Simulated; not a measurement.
Species: Ra20+. Configuration: [Xe] 4f14. All-electron calculation, scalar-relativistic Kohn-Sham, PBEsol, spin-polarised, spherical densities, finite nucleus; Fermi nuclear charge, rms radius 5.7211 fm. Program: a radial shooting solver on a logarithmic mesh with Libxc functionals.

X-ray form factor f0, the Fourier transform of the density (f0(0) = 68):

sin(theta)/lambda (1/angstrom),f0 (electrons)
0.05,67.804
0.1,67.223
0.15,66.276
0.2,64.995
0.25,63.422
0.3,61.604
0.4,57.441
0.5,52.915
0.6,48.374
0.8,40.112
1,33.427
1.25,27.042
1.5,22.320
2,16.534

Cost: the run behind this took 0.26 s of wall time on one thread (processor not recorded).
